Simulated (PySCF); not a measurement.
**Cm(86+): ionisation energy**

Cm(86+) [Ne] → Cm(87+) [He] 2s2 2p5 [2p1/2^2 2p3/2^3, M_J = 3/2], as a difference of total energies. All numbers are calculated (PySCF 2.14, the two-component X2C-1e Hamiltonian, in an uncontracted even-tempered set (16 s from 86 bohr⁻², ratio 2.4; 14 p from 110 bohr⁻², ratio 2.4; 5 d from 380 bohr⁻², ratio 2.6; 4 f from 570 bohr⁻², ratio 2.6)). Correlated levels: nothing frozen; the 26 highest virtual spinors dropped. "Screened" scales the spin-orbit matrix elements by Boettger's factors to mimic the two-electron term; Breit and QED terms are absent.

```csv
method,ionisation energy (eV)
GHF (spin-free),29013.7
GMP2 (spin-free),29015.6
GHF (screened spin-orbit),27775.9
GMP2 (screened spin-orbit),27777.7
```

For this ion Breit and QED terms and the two-electron picture change, all absent here, outweigh the correlation shift from GHF to GMP2.

The spin-free rows lack the spin-orbit shift.

For comparison: 27740 ± 240 eV (theoretical estimate listed by NIST; NIST Atomic Spectra Database, ionization energies).
